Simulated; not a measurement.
A set of 12 reactions (substitution), with CCSD(T)/CBS values in kJ/mol:

```json
{"reaction": "`CC[Se][SiH3]` + `COC(=O)O` → `CCOC(=O)OC` + `[SiH3][SeH]`", "ΔE": "28.6"}
{"reaction": "`CC1(C)C=N1` + `C[NH][SnH2][OH]` → `C[NH][SnH2][O]C` + `CC1C=N1`", "ΔE": "74.1"}
{"reaction": "`C[Se]CC=S` + CH₃OH → `COC=S` + `C[Se]C`", "ΔE": "5.6"}
{"reaction": "`N=CC(=N)O[SiH3]` + H–F → `N=C(F)O[SiH3]` + `C=N`", "ΔE": "56.1"}
{"reaction": "`C[SiH]([SiH3])[SeH]` + `[CH3][Ge]([OH])([OH])[Cl]` → `C[O][Ge]([CH3])([OH])[Cl]` + `[SiH3][SiH2][SeH]`", "ΔE": "98.7"}
{"reaction": "`CC[TeH]` + H–F → `FC[TeH]` + CH₄", "ΔE": "53.9"}
{"reaction": "`OC[SiH](O)[SiH3]` + `BO` → `BOCO` + `O[SiH2][SiH3]`", "ΔE": "35.2"}
{"reaction": "`NCCS` + `OBF` → `FBOCS` + CH₃NH₂", "ΔE": "63.4"}
{"reaction": "`F[SiH2]C#[C][GeH3]` + NH₃ → `NC#[C][GeH3]` + `F[SiH3]`", "ΔE": "101.6"}
{"reaction": "`OC1=NC1` + H₂Se → `[SeH]C1=NC1` + H₂O", "ΔE": "-21.3"}
{"reaction": "`FC(F)OC(F)(F)F` + `CC(O)F` → `CC(F)OC(F)F` + `OC(F)(F)F`", "ΔE": "-27.9"}
{"reaction": "`CC(F)S` + `N=CO` → `CC(F)OC=N` + H₂S", "ΔE": "2.7"}
```

Program: an electronic-structure code. Geometries: PBE0-D4/def2-TZVP. ΔE: electronic, gas phase. CCSD(T)/CBS is the MP2 limit (def2-TZVPP, def2-QZVPP) plus CCSD(T) − MP2 in def2-TZVPP, frozen cores. This one scheme is used for every species. DFT in def2-TZVPP. B3LYP here is the variant with VWN-RPA as its local correlation; programs differ in this. Elements past krypton have def2 core potentials. For Ge, Se, Sn, Te outer-core shells are correlated without core-valence functions, which leaves a few kJ/mol of doubt a bond. Scalar relativity is left out up to krypton. One conformer a species, not always the lowest.

(1) Give the mean, mean absolute and largest difference (level minus CCSD(T)/CBS, kJ/mol) for: PBE0-D4, B3LYP-D4, ωB97M-V, B2PLYP, r2SCAN, PBE0, B3LYP, HF/def2-TZVPP, MP2/def2-TZVPP, SCS-MP2/def2-TZVPP, CCSD/def2-TZVPP, MP2/def2-QZVPP, MP2/CBS(def2), CCSD/CBS(def2). (Best estimate.)

The largest T1 diagnostic in the set is 0.017, for `COC=S` (customary mark 0.02).

CCSD(T)/CBS is a level of theory with its own doubt, and the functionals carry their triple-zeta basis error, so these figures describe this set and don't rank the functionals.

Answers

(1) The calculation gave: 
```csv
level,mean,mean absolute,largest
PBE0-D4,-3.6,6.1,-20.8
B3LYP-D4,-6.8,8.7,-19.9
ωB97M-V,-4.5,6.9,-15.9
B2PLYP,-6.0,7.6,-15.9
r2SCAN,-6.1,8.6,-21.6
PBE0,-5.2,8.4,-22.7
B3LYP,-10.0,12.8,-27.1
HF/def2-TZVPP,-13.5,18.1,-37.7
MP2/def2-TZVPP,2.3,3.4,7.2
SCS-MP2/def2-TZVPP,-2.1,2.5,-5.8
CCSD/def2-TZVPP,-3.8,5.0,-10.1
MP2/def2-QZVPP,3.8,5.3,9.2
MP2/CBS(def2),5.0,6.7,10.8
CCSD/CBS(def2),-1.1,1.6,-5.0
```

Wall-clock times of runs on species here (2 to 15 atoms): PBE0-D4/def2-TZVPP single point (47 runs), 0.15 to 10 s each on 2 to 4 threads, plus one NVIDIA H100 GPU for 4 of the runs; B97M-V/def2-TZVPP single point (35 runs), 0.45 to 19 s each on 2 to 4 threads; wB97M-V/def2-TZVPP single point (47 runs), 0.55 to 28 s each on 2 to 4 threads, plus one NVIDIA H100 GPU for 4 of the runs; MP2/def2-QZVPP single point (35 runs), 4.2 to 57 s each on 2 to 4 threads, plus one NVIDIA H100 GPU for 6 of the runs; PBE0-D4/def2-TZVP relaxation (47 runs), 0.6 to 96 s each on 2 to 4 threads, plus one NVIDIA H100 GPU for 5 of the runs; PBE0-D4/def2-TZVP vibrational analysis (35 runs), 0.8 s to 9 min each on 2 to 4 threads. They ran on various AMD EPYC, Arm Neoverse and Intel Xeon processors (where recorded). Some hosts and some GPUs were shared, and the program was a development build.
